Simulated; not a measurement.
Reactions of C6H14S, SMILES `CCCCCCS`.

Calculated with an electronic-structure code (gas phase, PBE0-D4/def2-TZVP geometries, no zero-point term in ΔE). CCSD(T)/CBS is the MP2 limit (def2-TZVPP, def2-QZVPP) plus CCSD(T) − MP2 in def2-TZVPP, frozen cores. This one scheme is used for every species, atoms too. For atomizations the MP2-based limit and the directly extrapolated one differ by several kJ/mol either way, and by 10 to 25 for some Ge, Se and Sn compounds, so smaller differences from it don't rank the levels. Functionals use def2-TZVPP. Open shells (•) are unrestricted, without spin–orbit coupling. Spin–orbit coupling would lower the free atoms: a little for C, S. Each species was taken in one conformer, which may not be the lowest.

| reaction | CCSD(T)/CBS(def2) (kJ/mol) |
| --- | --- |
| `CCCCCCS` + H₂ → `CCCCCS` + CH₄ | ? |
| `CCCCCCS` → `CCCSCCC` | 0 |
| `CCCCCCS` → `[CH2]` (triplet) + `CCCCCS` | ? |
| `CCCCCCS` + silanol → `[SiH3]OCCS` + `CCCC` | 42 |
| `CCCCCCS` + NH₃ → `CCCCCCN` + H₂S | 29 |
| `CCCCCCS` + CH₄ → `CCCCCS` + ethane | 8 |
| `CCCCCCS` + NH₃ → `NCS` + `CCCCC` | 45 |
| `CCCCCCS` → 6 C• + 14 H• + S• | ? |
| `CCCCCCS` + `CCCCC` → `CCCCCCCCCCS` + CH₄ | -8 |
| `CCCCCCS` + ethylene → `C=CCCCCC` + CH₃SH | -4 |

Problem. Fill in the missing values. (Best estimate.)

Solution. The program gave: `CCCCCCS` + H₂ → `CCCCCS` + CH₄: -68.3 kJ/mol; `CCCCCCS` → `[CH2]` (triplet) + `CCCCCS`: +434.8 kJ/mol; `CCCCCCS` → 6 C• + 14 H• + S•: +8147.2 kJ/mol.

Largest T1 diagnostic: 0.011, for `[CH2]` (triplet).

Wall times of runs on species here (2 to 33 atoms): PBE0-D4/def2-TZVPP single point (19 runs), 0.05 to 13 s each on 2 to 11 threads, plus one NVIDIA H100 GPU for 7 of the runs; PBE0-D4/def2-TZVP relaxation (19 runs), 0.15 to 37 s each on 2 to 11 threads, plus one NVIDIA H100 GPU for 7 of the runs. They ran on various AMD EPYC, Arm Neoverse and Intel Xeon processors (where recorded). Some hosts and some GPUs were shared, so the times are rough. The program was a development build.
